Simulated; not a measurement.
Reactions of `O[SiH2]C[SiH2]O`.

Isolated molecules relaxed with PBE0-D4/def2-TZVP; ΔE leaves out vibrations. CCSD(T)/CBS adds triple-zeta CCSD(T) − MP2 to the extrapolated MP2 energy (def2 sets, frozen cores). This one scheme is used for every species, atoms too. Functionals use def2-TZVPP. Open shells (•) are unrestricted, without spin–orbit coupling. Spin–orbit coupling would lower the free atoms: a little for F. For As, Se outer-core shells are correlated without core-valence functions, so the limit isn't a true one: a few kJ/mol of doubt a bond, and 10 to 20 or more in all where bonds break to atoms. Scalar relativity is left out up to krypton. One conformer a species, not always the lowest.

| reaction | PBE0-D4 (eV) | ωB97M-V (eV) |
| --- | --- | --- |
| `O[SiH2]C[SiH2]O` + `N[SiH2][SiH3]` → `O[SiH2]N[SiH2][SiH3]` + `C[SiH2]O` | -0.54 | -0.57 |
| `O[SiH2]C[SiH2]O` + `C[SeH]` → `C[Se][SiH2]O` + `C[SiH2]O` | -0.44 | -0.40 |
| `O[SiH2]C[SiH2]O` + `O[SiH2]F` → `O[SiH2]C[SiH](O)F` + `O[SiH3]` | -0.08 | -0.08 |
| `O[SiH2]C[SiH2]O` + `N[SiH](O)O` → `O[SiH2]N[SiH](O)O` + `C[SiH2]O` | -0.56 | -0.60 |
| `O[SiH2]C[SiH2]O` + `[AsH3]` → `O[SiH2]C[AsH2]` + `O[SiH3]` | 0.57 | 0.58 |
| `O[SiH2]C[SiH2]O` + `C[SiH](N)O` → `C[SiH](O)N[SiH2]O` + `C[SiH2]O` | -0.55 | -0.59 |
| `O[SiH2]C[SiH2]O` + F• → `O[SiH]C[SiH2]O`• + H–F | -1.90 | -1.76 |
| `O[SiH2]C[SiH2]O` + `CC(O)=S` → `CC(=S)O[SiH2]O` + `C[SiH2]O` | -0.44 | -0.51 |
| `O[SiH2]C[SiH2]O` + `CO[SiH2]N` → `CO[SiH2]N[SiH2]O` + `C[SiH2]O` | -0.48 | -0.52 |
| `O[SiH2]C[SiH2]O` + `[SiH3][SeH]` → `O[SiH2][SiH2][SeH]` + `C[SiH2]O` | 0.14 | 0.30 |

Give the CCSD(T)/CBS values in the same order. (Best estimate.)

Computed: -0.59, -0.45, -0.07, -0.60, 0.52, -0.59, -1.90, -0.55, -0.53, 0.25 eV.

Largest T1 diagnostic: 0.017, for `CC(O)=S`.

Wall times of runs on species here (2 to 15 atoms): PBE0-D4/def2-TZVPP single point (23 runs), 0.15 to 12 s each on 2 to 4 threads, plus one NVIDIA H100 GPU for 8 of the runs; PBE0-D4/def2-TZVP vibrational analysis (11 runs), 1.2 s to 2.5 min each on 2 threads, plus one NVIDIA H100 GPU for one of the runs. They ran on various AMD EPYC, Arm Neoverse and Intel Xeon processors (where recorded). Some hosts and some GPUs were shared, and the program was a development build.
